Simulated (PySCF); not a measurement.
Level of theory: B3LYP-D3(BJ)/def2-TZVP // PBE-D3(BJ)/def2-SVP (PySCF 2.14.0). Gas-phase values, no solvent. B3LYP has the VWN-RPA correlation part, as in Gaussian. 

Reference species: [Ta(F)5] (neutral, multiplicity 1).

- HOMO–LUMO gap = 8.88 eV
- mean distance from the central atom to its bonded neighbours = 1.881 Å
- LUMO = -3.07 eV

Changed species: [Ta(F)4(CH3)] (1 of 5 F replaced by CH3; the reference has 0 of 5 F replaced by CH3).

Give the shifts of the HOMO–LUMO gap, mean distance from the central atom to its bonded neighbours and LUMO.

the HOMO–LUMO gap decreases by 2.16 eV, to 6.72 eV; the mean distance from the central atom to its bonded neighbours rises by 0.058 Å, to 1.939 Å; the LUMO rises by 0.24 eV, to -2.83 eV.
